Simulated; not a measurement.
Input (RI-MP2/def2-QZVPPD):
A basis named .json is the Basis Set Exchange file of that set.

Input:
```yaml
crystal:
  periodic: [false, false, false]
  atoms:
    - {symbol: As, position_ang: [0.00033660, 0.00016035, 0.07075368]}
    - {symbol: H, position_ang: [-0.77588161, -1.00630342, -0.77234040]}
    - {symbol: H, position_ang: [-0.48756954, 1.16924784, -0.77864239]}
    - {symbol: H, position_ang: [1.25234329, -0.16823587, -0.78388871]}
basis:
  gaussian:
    orbitals: def2-QZVPPD.json
    fitting: {mean_field: def2-universal-jkfit, correlation: def2-QZVPPD-RIFIT.json}
magnetization: {spin_polarized: true, initial_magnetization: 2}
correlation: {method: mp2, electrons: outside_noble_gas}
```

Output:

```
Functional definition: HF
integrals: 0.14 GiB planned
320 factors; integrals over basis functions are off by at most 2.6e0 eV
509 factors; integrals over basis functions are off by at most 1.2e1 eV
mean field: 0.48 GiB planned
mean field evaluation 1: about -60836.8313 eV, gradient 1.2e1 eV
mean field evaluation 2: about -60837.7451 eV, gradient 5.2e0 eV
mean field evaluation 4: about -60837.9157 eV, gradient 7.8e-1 eV
mean field evaluation 8: about -60837.9285 eV, gradient 5.7e-2 eV
mean field evaluation 16: about -60837.9286 eV, gradient 3.4e-4 eV
mean field evaluation 32: about -60838.4798 eV, gradient 3.9e0 eV
mean field evaluation 64: about -60838.6597 eV, gradient 4.0e-5 eV
mean field -60838.67364608 eV, -2235.7800185592 hartree, gradient 1.5e-6 eV, S^2 2.018677; 10 other end points of the search recorded, 0 dependent functions left out
14 core orbitals not correlated
reference -60838.67364608 eV, -2235.7800185592 hartree; 5, 3 occupied and 175, 177 virtual orbitals, 509 factors
second order -4.00233795 eV of doubles, -0.00000000 eV of singles
Total energy: -60842.67598403 eV, -2235.9271017660 hartree
```

This state (charge 0, triplet) is run at the relaxed geometry of the species with charge 0 and multiplicity 1, and is a spin state other than that species' own.
